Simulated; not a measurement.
Results of a calculation; reference values are marked as such.
Species: N2+. Configuration: [He] 2s1.5 2p1 3d0.5 (fractional occupations, a model configuration).

Level of theory: scalar-relativistic Kohn-Sham, exchange-only PBE, spin-unpolarised, spherical densities, point nucleus (a radial shooting solver on a logarithmic mesh with Libxc functionals).

Energy parts (eV):
| part | energy |
|---|---|
| total | -1415.025 |
| kinetic | 1416.635 |
| electron-nucleus | -3152.674 |
| Hartree | 467.418 |
| exchange | -146.404 |

Orbitals (lengths in bohr, moments of r in powers of bohr; <r^-3> diverges for s and p1/2):
| orbital | occ. | eigenvalue (eV) | <r^2> | <1/r> | <r^-3> | <r^4> |
|---|---|---|---|---|---|---|
| 1s | 2 | -431.0877 | 0.07106 | 6.650 | - | 0.01324 |
| 2s | 1.5 | -52.7849 | 1.560 | 1.268 | - | 4.323 |
| 2p | 1 | -41.4776 | 1.490 | 1.181 | 5.118 | 4.585 |
| 3d | 0.5 | -9.6912 | 14.76 | 0.3381 | 0.07967 | 374.1 |

The highest occupied level is 3d at -9.691 eV. The density falls to 0.001 e/bohr^3 at r = 3.42 bohr. Summed over all electrons, <r^2> = 11.35 bohr^2, which gives a Langevin (diamagnetic) susceptibility term of -8.99 x 10^-6 cm^3/mol.

Timing: the calculation behind this took 0.07 s of wall time on one thread (processor not recorded).
